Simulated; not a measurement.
`C=[C](N)[AlH2]` + CH₃OH → `C=C(N)OC` + `[AlH3]` at 700 K and 1 bar (substitution at a C–Al bond).

Computed with an electronic-structure code on PBE0-D4/def2-TZVP structures; ΔE is electronic, products minus reactants. CCSD(T)/CBS adds triple-zeta CCSD(T) − MP2 to the extrapolated MP2 energy (def2 sets, frozen cores). This one scheme is used for every species. Each species was taken in one conformer, which may not be the lowest.

```json
{"species": "`C=[C](N)[AlH2]`", "CCSD(T)/CBS energy (Eh)": "-376.39051", "H − E (kJ/mol)": "261.3", "S (J/(mol·K))": "427.4"}
{"species": "CH₃OH", "CCSD(T)/CBS energy (Eh)": "-115.61712", "H − E (kJ/mol)": "170.8", "S (J/(mol·K))": "288.5"}
{"species": "`C=C(N)OC`", "CCSD(T)/CBS energy (Eh)": "-248.21235", "H − E (kJ/mol)": "343.4", "S (J/(mol·K))": "428.0"}
{"species": "`[AlH3]`", "CCSD(T)/CBS energy (Eh)": "-243.78045", "H − E (kJ/mol)": "80.2", "S (J/(mol·K))": "251.4"}
```

H − E and S are ideal-gas, rigid-rotor, harmonic terms from PBE0-D4/def2-TZVP, for one conformer and one mirror image of each species. 1 Eh = 2625.50 kJ/mol, R = 8.31446 J/(mol·K).

Task: By hand: ΔE, ΔH, ΔS and ΔG.

Result: ΔE = (-248.21235) + (-243.78045) − (-376.39051) − (-115.61712) = 0.01483 Eh = 38.9 kJ/mol. Δ(H − E) = 343.4 + 80.2 − 261.3 − 170.8 = -8.5, so ΔH = 30.4 kJ/mol. ΔS = 428.0 + 251.4 − 427.4 − 288.5 = -36.5 J/(mol·K). ΔG = 30.4 − 700 × (-36.5)/1000 = 56.0 kJ/mol.

Task: By hand: the equilibrium constant, and the temperature at which ΔG would vanish if ΔH and ΔS stayed fixed.

Result: log₁₀ K = −ΔG/(RT ln 10) = -4.2. ΔH and −TΔS have one sign here, so there is no such temperature.

TΔS isn't small against ΔH here. A doubt of 5 kJ/mol in ΔE shifts log₁₀ K by 0.4 here. Other conformers and mirror images would add mixing entropy, several J/(mol·K) or more a flexible species. These are equilibria of isolated gas molecules and say nothing of rates. Largest T1 diagnostic: 0.012 (customary marks: 0.02 for closed shells, 0.045 for open ones).

Wall-clock times of runs on species here (4 to 12 atoms): PBE0-D4/def2-TZVP relaxation (4 runs), 1.1 to 45 s each; PBE0-D4/def2-TZVP vibrational analysis (4 runs), 6 s to 3.6 min each. They ran on 2 to 4 threads of Arm Neoverse N1 or Arm Neoverse V1 (where recorded). Some hosts were shared with other jobs. The program was a development build.
